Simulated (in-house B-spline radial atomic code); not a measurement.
# Two electrons outside the [Rn] 5f14 core: neutral nobelium

Computed with a B-spline radial code for spherical atoms: configuration interaction (CI) of the two valence electrons in the field of the frozen Dirac-Fock core, alone and with many-body perturbation theory for the core (screened one- and two-electron correlation potentials), Breit and QED terms; no-pair Dirac Hamiltonian, finite nucleus. Labels give the configuration (outer n counted up each series) and the leading LS term, or the jj pair where no LS term holds 70 %.

The lowest nd levels tend to come out too strongly bound in this method, by some 0.05 to 0.2 eV for each d electron where measurements exist, which shifts their lines and rates.

An outer d¹⁰ or f¹⁴ shell is a soft core near neutrality, so levels are a few per cent off.

Excitation energies (cm⁻¹):

```tsv
level	purity of the LS term	CI alone	CI + MBPT + Breit + QED	Landé g of the LS mixture
7s2 1S0	0.999	0	0	-
7s7p 3P°0	1.0	15310	18837	-
7s7p 3P°1	0.928	?	?	?
7s7p 3P°2	1.0	20889	25340	1.50
6d7s 3D1	1.0	28208	27259	0.50
6d7s 3D2	0.969	?	?	?
6d7s 3D3	1.0	28347	28573	1.33
7s7p 1P°1	0.925	26855	29816	1.04
6d7s 1D2	0.966	29638	31778	1.01
7s8s 3S1	0.999	31208	35130	2.00
7s8s 1S0	1.0	32956	36717	-
7s8p 3P°0	1.0	36408	40589	-
7s8p 3P°1	0.827	36573	40712	1.41
7s8p 3P°2	1.0	37460	41768	1.50
7s8p 1P°1	0.823	38208	42240	1.09
7s7d 3D1	1.0	38995	42593	0.50
```

Task: Where does 6d7s 3D2 lie?

Result: 28243 cm⁻¹ in CI alone and 27620 cm⁻¹ with all corrections; g = 1.16.

Task: Where does 7s7p 3P°1 lie?

Result: 16832 cm⁻¹ in CI alone and 20401 cm⁻¹ with all corrections; g = 1.46.

Task: What is the first ionisation energy?

Result: 6.577 eV to the 7s1/2 state of the next ion (6.0407 eV from CI alone). NIST lists 6.62621 ± 5e-05 eV (measured).

Some electric-dipole lines (reduced elements in atomic units, length form; vacuum wavelengths from the computed energies):

```
    upper      lower  D bare (size)  D with core polarisation (size)  λ (nm)  A (s⁻¹)
 6d7s 3D1  7s7p 3P°0           3.21                             2.91  1187.4  3.4e+06
7s7p 1P°1    7s2 1S0           4.68                             4.29  335.39  3.3e+08
 7s8s 3S1  7s7p 3P°0           1.88                             1.91  613.78  1.1e+07
7s8p 3P°1    7s2 1S0          0.181                           0.0823  245.63  3.1e+05
7s8p 1P°1    7s2 1S0           1.14                            0.946  236.74  4.6e+07
 7s7d 3D1  7s7p 3P°0           1.51                             1.56  420.95  2.2e+07
```

Weak lines are less accurate than strong ones.

Timing: the calculation behind this took 4.1 min (wall time) on one thread (processor not recorded).
